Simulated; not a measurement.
## One reagent, a row of partners

Insertion of a multiple bond into an element–hydrogen or element–carbon bond (the π bond opens): CH₃AlCl₂ ([CH3][Al]([Cl])[Cl]) meets different reagents, and the same bond of it breaks. Each row is one chosen step, not always the lowest open to these reactants.

Gas-phase electronic energies, without zero-point energy, by CCSD(T) at an estimated basis limit (MP2 extrapolated from triple and quadruple zeta, plus CCSD(T) − MP2 in triple zeta); the program, def2-TZVPP and QZVPP, frozen cores, on PBE0-D4/def2-TZVP structures. Extrapolation: Hartree–Fock as exp(−7.88 √X), correlation as X^−2.97. All energies, in eV, count from the separated reactants, without counterpoise correction; the start and end structures are the complexes reached by relaxing down from the saddle, and deeper ones may exist. Brackets give SMILES, or, where every atom is bracketed, only which atoms are joined. Steps whose reference was doubtful or whose search ended elsewhere are left out.

| reactants | products | broken | formed | start structure | saddle | end structure | saddle by PBE-D4/TZ |
| --- | --- | --- | --- | --- | --- | --- | --- |
| CH₃AlCl₂ ([CH3][Al]([Cl])[Cl]) + CH₃N ([CH2][NH]) | C₂H₆AlCl₂N ([CH3][CH2][NH][Al]([Cl])[Cl]) | Al–C | Al–N, C–C | -1.471 | 0.073 | -1.818 | -0.169 |
| CH₃AlCl₂ ([CH3][Al]([Cl])[Cl]) + C₃H₆O (CC(C)=O) | C₄H₉AlCl₂O ([CH3][C]([CH3])([CH3])[O][Al]([Cl])[Cl]) | Al–C | Al–O, C–C | -1.235 | -0.222 | -1.756 | -0.282 |
| CH₃AlCl₂ ([CH3][Al]([Cl])[Cl]) + C₂H₄ (C=C) | C₃H₇AlCl₂ ([CH3][CH2][CH2][Al]([Cl])[Cl]) | Al–C | Al–C, C–C | -0.481 | ? | -0.975 | 0.474 |

(1) What is the height of the saddle for CH₃AlCl₂ ([CH3][Al]([Cl])[Cl]) + C₂H₄ (C=C)? (Judge from chemistry; the value comes from the calculation.)

(2) How do the PBE-D4 saddles lie against the coupled-cluster estimate?

No T1 diagnostic of these runs exceeds 0.014.

For scale, one of the runs: CCSD(T)/def2-TZVPP, 407 basis functions, launched by `dft run in.yaml --threads 4 --pin off --events-out ev --progress --plain --max-ram 63488MiB --backend cuda --devices 0, --max-vram 37GiB`. Hardware: 4 CPU threads of an AMD EPYC 7R13 and a share of one NVIDIA H100, shared host. Wall time 33 s; peak host memory 0.96 GiB.

Answers

(1) The calculation gives: 0.803 eV relative to the separated reactants, the highest of the series; above its start structure the barrier is 0.803 − (-0.481) ≈ 1.283 eV.

(2) All lower, by 0.060 to 0.328 eV.
